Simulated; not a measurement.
C2H9BSSi can be A, `CBC[SiH2]S`, or B, `CCBS[SiH3]`.

Computed with an electronic-structure code on PBE0-D4/def2-TZVP structures; ΔE is electronic, products minus reactants. CCSD(T)/CBS is the MP2 limit (def2-TZVPP, def2-QZVPP) plus CCSD(T) − MP2 in def2-TZVPP, frozen cores. DFT in def2-TZVPP. B3LYP here is the variant with VWN-RPA as its local correlation; programs differ in this. One conformer a species, not always the lowest.

Problem. Which isomer does CCSD(T)/CBS put lower? Give the gap. (Best estimate.)

Solution. The program gave: B, by 15.8 kJ/mol.

Problem. Give E(B) − E(A) in kJ/mol with MP2/def2-TZVPP, CCSD(T)/def2-TZVPP, B3LYP, BLYP-D4, PBE-D4, HF/def2-TZVPP, PBE0-D4. (Best estimate.)

Solution. The program gave: MP2/def2-TZVPP -16.9, CCSD(T)/def2-TZVPP -17.4, B3LYP -19.6, BLYP-D4 -16.0, PBE-D4 -16.2, HF/def2-TZVPP -21.8, PBE0-D4 -14.7. None reverses the order clearly.

Problem. Does the order hold for the free energy at 298.15 K (harmonic terms from PBE0-D4)? (Best estimate.)

Solution. The calculation gave: Yes: G(B) − G(A) = -9.4 kJ/mol, for one conformer each. Modes under 60 cm⁻¹, often nearly free rotors, make the harmonic entropy too high.

Largest T1 diagnostic: 0.012.

Leaving LDA and LC-ωPBE aside and taking each functional with its dispersion term where it has one, the values, not all of them listed here, spread over 8.8 kJ/mol, from B2PLYP to ωB97M-V. LDA lies +4.4 kJ/mol from PBE without D4. From BLYP to BHLYP (50 % exact exchange), in def2-TZVPP and without D4, E(B) − E(A) moves by +3.4 kJ/mol.

Wall times of runs on species here (14 atoms): BLYP-D4/def2-TZVPP single point (2 runs), 1.6 to 3.3 s each; PBE0-D4/def2-TZVPP single point (2 runs), 4.4 to 5.5 s each; MP2/def2-QZVPP single point (2 runs), 36 to 43 s each; CCSD(T)/def2-TZVPP single point (2 runs), 15 to 17 min each. They ran on 4 threads of Arm Neoverse V1 or Arm Neoverse V2 (where recorded). Some hosts were shared with other jobs. The program was a development build.
